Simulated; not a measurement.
This geometry of CH₆GaNSSi (11 atoms, charge 0, multiplicity 1) is a first-order saddle point.

Theory: RKS LDA/def2-SVP.

```xyz
11
Properties=species:S:1:pos:R:3
Ga -0.481 0.246 1.994
N -0.154 0.109 0.213
C 0.055 -1.082 -0.547
S 0.963 -0.578 -2.097
Si 0.306 1.452 -0.876
H -0.579 1.730 2.473
H -0.633 -1.080 2.801
H -0.889 -1.547 -0.928
H 0.627 -1.872 -0.007
H 1.703 0.724 -1.340
H -0.918 1.897 -1.686
```

Which two structures does it join? (They come from a converged band through this point; their orientation in space is the band's.)

Bonds broken: Si5–H10. Bonds formed: S4–H10.

First end point:

```xyz
11
Properties=species:S:1:pos:R:3
Ga -0.511 0.293 1.901
N -0.046 -0.020 0.170
C 0.040 -1.301 -0.508
S 0.551 -0.826 -2.233
Si 0.408 1.028 -1.160
H -0.502 1.804 2.293
H -0.861 -0.952 2.775
H -0.929 -1.850 -0.554
H 0.808 -1.985 -0.078
H 1.689 1.807 -0.980
H -0.648 2.003 -1.624
```

Last end point:

```xyz
11
Properties=species:S:1:pos:R:3
Ga -0.427 0.361 2.019
N -0.325 0.286 0.206
C 0.028 -0.847 -0.549
S 1.225 -0.224 -1.852
Si -0.285 1.659 -0.997
H -0.759 1.760 2.616
H -0.183 -1.005 2.743
H -0.799 -1.236 -1.199
H 0.484 -1.696 0.014
H 2.254 0.016 -0.974
H -1.212 0.926 -2.026
```

How far does it lie above each of them?

213.7 kJ/mol above the first and 72.8 kJ/mol above the second. This is the barrier of this one path; another mechanism may lie lower. The orbitals stay closed-shell, which can raise the energy where a bond breaks towards radicals; this wasn't checked here.

The run took 2.5 min on 2 threads of Arm Neoverse V2, on a shared host, peak memory 0.19 GiB.
